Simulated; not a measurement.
# A rate constant, worked out

An elementary step of SiH$_{4}$SO$_{2}$, closed shell (SiH₄SO₂ ([OH][SiH]([OH])[SH]) → SiH₂O₂ ([OH][Si][OH]) + H₂S; Si–S, Si–H broken or loosened, S–H formed or tightened). The start structure is the reactant molecule, and the electronic barrier above it is 3.012 eV by CCSD(T) at an estimated basis limit (MP2 extrapolated from triple and quadruple zeta, plus CCSD(T) − MP2 in triple zeta). Computed with an electronic-structure code (basis: def2-TZVPP and def2-QZVPP); correlated methods freeze the cores. Extrapolation: Hartree–Fock as exp(−7.88 √X), correlation as X^−2.97. Harmonic wavenumbers at PBE0-D4/def2-TZVP, in cm⁻¹:

Start: 153, 210, 243, 271, 340, 355, 511, 709, 772, 780, 840, 887, 909, 974, 2302, 2714, 3915, 3922.

Saddle: 1001i, 132, 151, 227, 259, 303, 368, 420, 546, 784, 807, 886, 960, 997, 1641, 2715, 3866, 3914.

Q: Work out the transition-state-theory rate constant at 800 K from these numbers alone (harmonic vibrations; rotation, path degeneracy and anharmonicity left out), and the Wigner tunnelling factor. Use 1 cm⁻¹ = 1.2398 × 10⁻⁴ eV and k_B = 8.617 × 10⁻⁵ eV/K.

A: Zero-point energies, half the sums: start 20807/2 cm⁻¹ = 1.2899 eV; saddle, real modes only, 18976/2 cm⁻¹ = 1.1764 eV.
Barrier with zero-point energy: 3.012 + 1.1764 − 1.2899 = 2.8985 eV.
k_BT = 0.06894 eV, so the barrier is 42.04 k_BT.
Vibrational partition functions from the zero-point level, ln q = −Σ ln(1 − exp(−hν/k_BT)): start 8.420, saddle 8.983.
k = (k_BT/h) exp(ln q‡ − ln q) exp(−E0/k_BT), with log₁₀(k_BT/h in s⁻¹) = 13.22: log₁₀ k = 13.22 + (0.563 − 42.04)/2.3026 = -4.79, so k ≈ 2 × 10^(-5) s⁻¹.
Wigner factor: 1 + (hν‡/k_BT)²/24 = 1 + (1.80)²/24 = 1.14. A change of 1 kcal/mol (0.043 eV) in the barrier would change k by a factor of 1.9 at this temperature.

The T1 diagnostic stays at or below 0.015. The restricted Hartree–Fock reference is unstable towards an unrestricted one at one or more of these structures.

Losses and insertions of silylenes and their heavier kin drive the gas-phase chemistry of silicon and germanium vapour deposition.

Labels in which every atom is bracketed show which atoms are joined, not bond orders.

For scale, one of the runs: CCSD(T)/def2-TZVPP, 202 basis functions (an equivalent command: `dft run in.yaml --threads 4`). Time: 30 s of wall clock on 4 CPU threads; the host was shared. Peak host memory: 2.5 GiB.
